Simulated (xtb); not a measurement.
C$_{2}$H$_{4}$N, charge -1, singlet, at a GFN2-xTB geometry; GFN1-xTB run with xtb 6.7.1.

xtb was given this input:
```
$ xtb mol.xyz --gfn 1 --chrg -1 --json

# file mol.xyz
7

C      0.00053708    -0.29763305     0.73739135
N      0.02207973     0.89812000    -0.00210434
C     -0.01524667    -0.30069722    -0.73598944
H     -0.91663414    -0.64909318     1.27941084
H     -0.94380325    -0.65436763    -1.25676992
H      0.91065294    -0.69406156     1.25992935
H      0.88348383    -0.69933602    -1.27625141
```

It wrote (shortened):

```
   ID    Z sym.   atoms
    1    6 C      1, 3
    2    7 N      2
    3    1 H      4-7

           -------------------------------------------------
          |                Calculation Setup                |
           -------------------------------------------------

           -------------------------------------------------
          |                 G F N 1 - x T B                 |
           -------------------------------------------------

          ...................................................
          :                      SETUP                      :
          :.................................................:
          :  # basis functions                  20          :
          :  # atomic orbitals                  20          :
          :  # shells                           14          :
          :  # electrons                        18          :
          :  # halogen bonds                     0          :
          :  max. iterations                   250          :
          :  Hamiltonian                  GFN1-xTB          :
          :  restarted?                      false          :
          :  GBSA solvation                  false          :
          :  PC potential                    false          :
          :  electronic temp.          300.0000000     K    :
          :  accuracy                    1.0000000          :
          :  -> integral cutoff          0.2500000E+02      :
          :  -> integral neglect         0.1000000E-07      :
          :  -> SCF convergence          0.1000000E-05 Eh   :
          :  -> wf. convergence          0.2000000E-04 e    :
          :  Broyden damping             0.4000000          :
          :  net charge                         -1          :
          :  unpaired electrons                  0          :
          ...................................................

 iter      E             dE          RMSdq      gap      omega  full diag
   1     -9.7369924 -0.973699E+01  0.877E+00    5.16       0.0  T
   2     -9.7727606 -0.357682E-01  0.513E+00    4.41       1.0  T
   3     -9.7732796 -0.518984E-03  0.113E+00    4.55       1.0  T
   4     -9.7737109 -0.431267E-03  0.518E-02    4.58       1.0  T
   5     -9.7737267 -0.158605E-04  0.128E-02    4.53       3.0  T
   6     -9.7737273 -0.609436E-06  0.655E-04    4.53      57.7  T
   7     -9.7737273 -0.139483E-08  0.616E-05    4.53     613.5  T
   8     -9.7737273 -0.101252E-11  0.263E-07    4.53  100000.0  T

   *** convergence criteria satisfied after 8 iterations ***

         :::::::::::::::::::::::::::::::::::::::::::::::::::::
         ::                     SUMMARY                     ::
         :::::::::::::::::::::::::::::::::::::::::::::::::::::
         :: total energy              -9.675999981508 Eh    ::
         :: gradient norm              0.049489886058 Eh/a0 ::
         :: HOMO-LUMO gap              4.533266820207 eV    ::
         ::.................................................::
         :: SCC energy                -9.773727340838 Eh    ::
         :: -> electrostatic           0.179921947067 Eh    ::
         :: repulsion energy           0.099031504206 Eh    ::
         :: dispersion energy         -0.001304144876 Eh    ::
         :: halogen bond corr.         0.000000000000 Eh    ::
         :: add. restraining           0.000000000000 Eh    ::
         :: total charge              -1.000000000000 e     ::
         :::::::::::::::::::::::::::::::::::::::::::::::::::::

           -------------------------------------------------
          |                Property Printout                |
           -------------------------------------------------

    * Orbital Energies and Occupations

         #    Occupation            Energy/Eh            Energy/eV
      -------------------------------------------------------------
         1        2.0000           -0.4397395             -11.9659
         2        2.0000           -0.3521882              -9.5835
         3        2.0000           -0.3516722              -9.5695
         4        2.0000           -0.3063364              -8.3358
         5        2.0000           -0.2417278              -6.5777
         6        2.0000           -0.2398582              -6.5269
         7        2.0000           -0.1874413              -5.1005
         8        2.0000           -0.1273181              -3.4645
         9        2.0000           -0.0507683              -1.3815 (HOMO)
        10                          0.1158262               3.1518 (LUMO)
        11                          0.1271697               3.4605
        12                          0.1465188               3.9870
        13                          0.1787964               4.8653
        14                          0.2029028               5.5213
        15                          0.4311315              11.7317
        16                          0.4657031              12.6724
        17                          0.4868621              13.2482
        18                          0.5623455              15.3022
        19                          0.5970073              16.2454
        20                          0.6224509              16.9378
      -------------------------------------------------------------
                  HL-Gap            0.1665945 Eh            4.5333 eV
             Fermi-level            0.0325290 Eh            0.8852 eV

  Mulliken/CM5 charges         n(s)   n(p)   n(d)
     1C     0.07664  0.04623   0.947  2.976  0.000
     2N    -0.77139 -0.93547   1.638  4.133  0.000
     3C     0.07664  0.04623   0.947  2.976  0.000
     4H    -0.09547 -0.03925   1.095  0.000  0.000
     5H    -0.09547 -0.03925   1.095  0.000  0.000
     6H    -0.09547 -0.03925   1.095  0.000  0.000
     7H    -0.09547 -0.03925   1.095  0.000  0.000

Wiberg/Mayer (AO) data.
largest (>0.10) Wiberg bond orders for each atom

 ---------------------------------------------------------------------------
     #   Z sym  total        # sym  WBO       # sym  WBO       # sym  WBO
 ---------------------------------------------------------------------------
     1   6 C    3.924 --     2 N    1.036     4 H    0.960     6 H    0.960
                             3 C    0.960
     2   7 N    2.250 --     1 C    1.036     3 C    1.036
     3   6 C    3.924 --     2 N    1.036     5 H    0.960     7 H    0.960
                             1 C    0.960
     4   1 H    1.027 --     1 C    0.960
     5   1 H    1.027 --     3 C    0.960
     6   1 H    1.027 --     1 C    0.960
     7   1 H    1.027 --     3 C    0.960
 ---------------------------------------------------------------------------

Topologies differ in total number of bonds
Writing topology from bond orders to xtbtopo.mol

 dipole moment from electron density (au)
     X       Y       Z
  -0.0394  -1.6021   0.0038  total (Debye):    4.073

           -------------------------------------------------
          | TOTAL ENERGY               -9.675999981508 Eh   |
          | GRADIENT NORM               0.049489886058 Eh/α |
          | HOMO-LUMO GAP               4.533266820207 eV   |
           -------------------------------------------------

normal termination of xtb
```
